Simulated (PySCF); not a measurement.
**Finite-field polarisability of Cl⁺ (chlorine, charge +1)**

[Ne] 3s2 3p4, high-spin 3P determinant. Computed with PySCF 2.14 in aug-cc-pV(D+d)Z, with the non-relativistic Hamiltonian (point nucleus). Frozen: [Ne]. Energy changes in a uniform field (μhartree):

```tsv
axis	F (au)	HF	MP2	CCSD	CCSD(T)
x	0.0049	-100.698	-99.329	-98.938	-99.082
x	0.0098	-402.815	-397.346	-395.783	-396.358
y	0.0048	-101.231	-101.840	-102.527	-102.704
y	0.0096	-404.989	-407.435	-410.184	-410.894
```

By symmetry the remaining axis equals x.

Question: Derive α along x at CCSD(T) from the two fields.

Answer: With ΔE = −αF²/2 − γF⁴/24, α = −(16 ΔE(F) − ΔE(2F))/(6F²) = 8.253 bohr³.

Question: And the mean polarisability at each level?

Answer: The components xx, yy, zz at CCSD(T) are 8.253, 8.915, 8.253, the third axis being equal by symmetry to one of the two computed. Means: HF 8.521, MP2 8.462, CCSD 8.461, CCSD(T) 8.474 bohr³.
